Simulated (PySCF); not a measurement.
PySCF input:

```python
from pyscf import gto, scf, dft

mol = gto.M(
    atom='''
    Sn   -0.00000000   -0.00000000   -0.03502570
    H     0.00000000    0.00000000    1.75128499
    ''',
    basis='def2-tzvpd',
    ecp='def2-tzvp',
    charge=1,
    spin=0,
    verbose=4,
)

mf = dft.RKS(mol, xc='m062x').density_fit(auxbasis='def2-universal-jkfit')
mf.grids.level = 4
mf.conv_tol = 1e-9
mf.max_cycle = 100
mf.max_memory = 1500
mf.kernel()
if not mf.converged:
    mf = mf.newton()
    mf.kernel(mf.make_rdm1())
mf.analyze()
```

Question: Predict the final energy.

Answer: -214.52073 Eh (M06-2X/def2-TZVPD).
